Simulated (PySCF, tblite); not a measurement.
Isomers of C4H15NSSi2, one GFN2-xTB conformer each. Single-point energies are computed at PBE0/pcSseg-1 (PySCF, gas phase, no added dispersion term), electronic only.

```tsv
SMILES	GFN2-xTB relative energy (kJ/mol)
CS[Si@@H]([SiH3])NC(C)C	118.4
CCCN[Si@H]([SiH3])SC	129.7
CC(C)(C)S[SiH2]N[SiH3]	0.0
CC[Si@@H](S[SiH3])N(C)C	32.3
CS[C@@H](C)[Si@@H](C)[SiH2]N	261.6
```

Conformers: `[CH3:1][S:2][Si@@H:3]([SiH3:4])[NH:5][CH:6]([CH3:7])[CH3:8]` with C1–S2–Si3–Si4 -49°, S2–Si3–N5–C6 -173°, Si3–N5–C6–C7 -87°; `[CH3:1][CH2:2][CH2:3][NH:4][Si@H:5]([SiH3:6])[S:7][CH3:8]` with C1–C2–C3–N4 -61°, C2–C3–N4–Si5 -76°, C3–N4–Si5–Si6 -58°, N4–Si5–S7–C8 180°; `[CH3:1][C:2]([CH3:3])([CH3:4])[S:5][SiH2:6][NH:7][SiH3:8]` with C2–S5–Si6–N7 -168°, S5–Si6–N7–Si8 -175°; `[CH3:1][CH2:2][Si@@H:3]([S:4][SiH3:5])[N:6]([CH3:7])[CH3:8]` with C1–C2–Si3–S4 147°, C2–Si3–S4–Si5 50°, C2–Si3–N6–C7 44°; `[CH3:1][S:2][C@@H:3]([CH3:4])[Si@@H:5]([CH3:6])[SiH2:7][NH2:8]` with C1–S2–C3–C4 80°, S2–C3–Si5–C6 176°, C3–Si5–Si7–N8 75°, Si5–Si7–N8–H -43° and 178°.

Q: What does PBE0/pcSseg-1 give for the same structures?

A: 
```json
{"SMILES": "CC(C)(C)S[SiH2]N[SiH3]", "PBE0/pcSseg-1 E (Eh)": "-1192.73542", "PBE0/pcSseg-1 (kJ/mol)": "0.0", "GFN2-xTB (kJ/mol)": "0.0", "point group": "C1"}
{"SMILES": "CC[Si@@H](S[SiH3])N(C)C", "PBE0/pcSseg-1 E (Eh)": "-1192.73471", "PBE0/pcSseg-1 (kJ/mol)": "1.9", "GFN2-xTB (kJ/mol)": "32.3", "point group": "C1"}
{"SMILES": "CS[Si@@H]([SiH3])NC(C)C", "PBE0/pcSseg-1 E (Eh)": "-1192.71327", "PBE0/pcSseg-1 (kJ/mol)": "58.1", "GFN2-xTB (kJ/mol)": "118.4", "point group": "C1"}
{"SMILES": "CCCN[Si@H]([SiH3])SC", "PBE0/pcSseg-1 E (Eh)": "-1192.70521", "PBE0/pcSseg-1 (kJ/mol)": "79.3", "GFN2-xTB (kJ/mol)": "129.7", "point group": "C1"}
{"SMILES": "CS[C@@H](C)[Si@@H](C)[SiH2]N", "PBE0/pcSseg-1 E (Eh)": "-1192.70079", "PBE0/pcSseg-1 (kJ/mol)": "90.9", "GFN2-xTB (kJ/mol)": "261.6", "point group": "C1"}
```

Both levels put the same isomer lowest; measured from each level's own lowest isomer, the values differ by up to 170.7 kJ/mol (CS[C@@H](C)[Si@@H](C)[SiH2]N: 261.6 against 90.9). As drawn, the highest has an Si–Si bond and an Si–C bond, which the lowest lacks. Neighbours about 10 kJ/mol apart or less (CC(C)(C)S[SiH2]N[SiH3] and CC[Si@@H](S[SiH3])N(C)C) can change places with a better method, another conformer or zero-point energy.

Q: Which frontier levels, dipoles and rotational constants go with these structures?

A: 
```tsv
SMILES	HOMO (eV, PBE0/pcSseg-1)	LUMO (eV)	dipole (D)	A, B, C (MHz)
CC(C)(C)S[SiH2]N[SiH3]	-6.76	-0.20	1.09	3263, 468.2, 455.1
CC[Si@@H](S[SiH3])N(C)C	-6.48	0.32	2.56	1302, 867.1, 657.2
CS[Si@@H]([SiH3])NC(C)C	-6.70	-0.20	2.29	1406, 711.7, 606.3
CCCN[Si@H]([SiH3])SC	-6.61	-0.48	1.34	1499, 668.7, 510.3
CS[C@@H](C)[Si@@H](C)[SiH2]N	-6.34	-0.18	1.86	1392, 797.1, 594.3
```

Q: What happens when harmonic zero-point energies from GFN2-xTB frequencies are added?

A: 
```csv
SMILES,ZPE (kJ/mol),electronic (kJ/mol),with ZPE (kJ/mol)
CC(C)(C)S[SiH2]N[SiH3],468.0,0.0,0.0
CC[Si@@H](S[SiH3])N(C)C,477.2,1.9,11.0
CS[Si@@H]([SiH3])NC(C)C,473.2,58.1,63.4
CCCN[Si@H]([SiH3])SC,474.7,79.3,86.0
CS[C@@H](C)[Si@@H](C)[SiH2]N,471.9,90.9,94.8
```

The zero-point energies span 9.2 kJ/mol. The order is unchanged.

Q: As an exercise, what shares would exp(−E/RT) give at 500 K from these electronic energies alone (no entropy, no degeneracies)?

A: RT = 4.157 kJ/mol: CC(C)(C)S[SiH2]N[SiH3] 61.0 %, CC[Si@@H](S[SiH3])N(C)C 39.0 %, CS[Si@@H]([SiH3])NC(C)C under 0.1 %, CCCN[Si@H]([SiH3])SC under 0.1 %, CS[C@@H](C)[Si@@H](C)[SiH2]N under 0.1 %.

Wall time of the runs with 23 atoms in the input: PBE0/pcSseg-1 NMR shielding in PySCF (5 runs), 58 s to 2.6 min each. They ran on one thread of various Arm Neoverse and Intel Xeon processors. The times give a sense of scale. The hosts were shared with other jobs, which can slow a run.
